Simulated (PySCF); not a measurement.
# Gas-phase XPS of AlMe2(OAc), computed

Compound: AlMe2(OAc), C4H9AlO2.
Cartesian coordinates in Å at the PBE0-D3(BJ)/def2-SVP level; atoms count from 1:
```
atom  x, y, z in Å
Al1    0.6860   -0.0209    0.4765
C2     0.4046   -0.0534    2.4058
H3    -0.6616   -0.0024    2.6788
H4     0.9133    0.7904    2.9019
H5     0.8143   -0.9753    2.8529
C6     2.4188   -0.0016   -0.4178
H7     2.3320   -0.1242   -1.5095
H8     3.0797   -0.8031   -0.0472
H9     2.9458    0.9510   -0.2365
O10   -0.6144    1.0861   -0.4402
C11   -1.1679    0.0172   -0.8441
C12   -2.3988    0.0404   -1.6806
O13   -0.6332   -1.0734   -0.4737
H14   -2.4391    0.9607   -2.2752
H15   -3.2705    0.0260   -1.0077
H16   -2.4437   -0.8515   -2.3171
```

The calculation used delta-SCF UKS SCAN, pcX-2 on the ionised atom, pcseg-1 elsewhere, spin-free X2C in PySCF 2.14.0. Each binding energy is the total energy of the core-ionised species, with the hole localised on one atom, minus that of the ground state; both are solved self-consistently, so orbital relaxation is included.

Q: Give the core binding energies atom by atom.

A: 
```json
{"atom(s)": "Al1", "environment": "aluminium bonded to 2 C and 2 O", "level": "Al 1s", "binding energy (eV)": "1566.43", "above the level's lowest (eV)": "0.00", "count": "1"}
{"atom(s)": "C2/C6", "environment": "carbon bonded to Al and 3 H", "level": "C 1s", "binding energy (eV)": "289.44", "above the level's lowest (eV)": "0.00", "count": "2"}
{"atom(s)": "O10/O13", "environment": "oxygen bonded to Al and C", "level": "O 1s", "binding energy (eV)": "538.52", "above the level's lowest (eV)": "0.00", "count": "2"}
{"atom(s)": "C11", "environment": "carbon bonded to C and 2 O", "level": "C 1s", "binding energy (eV)": "294.88", "above the level's lowest (eV)": "+5.44", "count": "1"}
{"atom(s)": "C12", "environment": "carbon bonded to C and 3 H", "level": "C 1s", "binding energy (eV)": "291.74", "above the level's lowest (eV)": "+2.30", "count": "1"}
```

The listed C 1s values span 5.44 eV, from C2/C6 (bonded to 3 H and Al) to C11 (bonded to 2 O and C). The widest gap between neighbouring values is 3.14 eV, between 291.74 and 294.88 eV.

Q: Which photon wavelength matches the Al 1s of Al1 threshold?

A: λ = hc/E = 12398.42 eV Å / 1566.43 eV = 7.915 Å.

Q: Give the binding energy of Al 1s of Al1 in hartree and in kJ/mol.

A: 1566.43 eV = 57.5652 Eh = 151138 kJ/mol.

One atom of each set of topologically equivalent atoms was ionised and stands for the set; in this conformer not all members are related by symmetry, and their own values weren't computed. Spin contamination (⟨S²⟩ against 0.75 for a pure doublet) is marked for C 1s of C11 (0.98), which makes this value less certain. The structure is a single PBE0-D3(BJ)/def2-SVP conformer in the gas phase; no vibrational or solvent corrections.

Timing: the PySCF run behind this (16 atoms in its input) took 53 s (wall time) on one thread of Intel Xeon Platinum 8488C, with a peak memory of 0.67 GiB. The host was shared with other jobs, which can slow a run.
